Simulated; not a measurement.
Born–Oppenheimer molecular dynamics of C4H9AlO (15 atoms, charge 0, multiplicity 1). It starts from a relaxed structure.

Theory: RKS PBE0/STO-3G.

```yaml
ensemble: NVT, Langevin thermostat
time_step: 0.5 fs
steps_asked: 153
set_temperature: 100 K
friction: 0.01 /fs
seed: 331751
```

First frame:

```xyz
15
Properties=species:S:1:pos:R:3
C 0.811 -3.080 0.068
Al 0.983 -1.320 -0.645
C -0.105 0.082 0.018
C -0.067 1.328 -0.462
C -0.944 2.494 0.040
O -1.744 2.182 1.211
H -0.066 -3.588 -0.347
H 1.675 -3.713 -0.152
H 0.678 -3.077 1.155
H 1.957 -0.999 -1.738
H -0.843 -0.077 0.819
H 0.620 1.615 -1.273
H -1.664 2.776 -0.755
H -0.292 3.384 0.203
H -1.020 1.942 1.889
```

Q: How far do the bonds stretch over the last three quarters of this one trajectory? (Pairs bonded in most of those frames.)

A: 
```json
{"bond": "C1–Al2", "mean (Å)": "1.907", "spread (Å)": "0.010", "shortest": "1.89", "longest": "1.92"}
{"bond": "C1–H7", "mean (Å)": "1.097", "spread (Å)": "0.005", "shortest": "1.09", "longest": "1.11"}
{"bond": "C1–H8", "mean (Å)": "1.096", "spread (Å)": "0.008", "shortest": "1.07", "longest": "1.11"}
{"bond": "C1–H9", "mean (Å)": "1.095", "spread (Å)": "0.012", "shortest": "1.08", "longest": "1.11"}
{"bond": "Al2–C3", "mean (Å)": "1.898", "spread (Å)": "0.020", "shortest": "1.87", "longest": "1.93"}
{"bond": "Al2–H10", "mean (Å)": "1.501", "spread (Å)": "0.013", "shortest": "1.48", "longest": "1.52"}
{"bond": "C3–C4", "mean (Å)": "1.336", "spread (Å)": "0.005", "shortest": "1.33", "longest": "1.35"}
{"bond": "C3–H11", "mean (Å)": "1.102", "spread (Å)": "0.016", "shortest": "1.07", "longest": "1.13"}
{"bond": "C4–C5", "mean (Å)": "1.540", "spread (Å)": "0.012", "shortest": "1.52", "longest": "1.56"}
{"bond": "C4–H12", "mean (Å)": "1.101", "spread (Å)": "0.013", "shortest": "1.08", "longest": "1.12"}
{"bond": "C5–O6", "mean (Å)": "1.453", "spread (Å)": "0.005", "shortest": "1.45", "longest": "1.46"}
{"bond": "C5–H13", "mean (Å)": "1.111", "spread (Å)": "0.013", "shortest": "1.08", "longest": "1.14"}
{"bond": "C5–H14", "mean (Å)": "1.114", "spread (Å)": "0.008", "shortest": "1.10", "longest": "1.13"}
{"bond": "O6–H15", "mean (Å)": "1.021", "spread (Å)": "0.007", "shortest": "1.01", "longest": "1.04"}
```

Mean temperature of the second half: 70 K. The mean temperature of the second half is 30 % below the set value. A run of 0.076 ps of so small a system gives no equilibrium averages. Limits of this set-up: minimal basis.

Run time: 6.5 min on 1 thread of Arm Neoverse V2, on a shared host, peak memory 0.11 GiB.
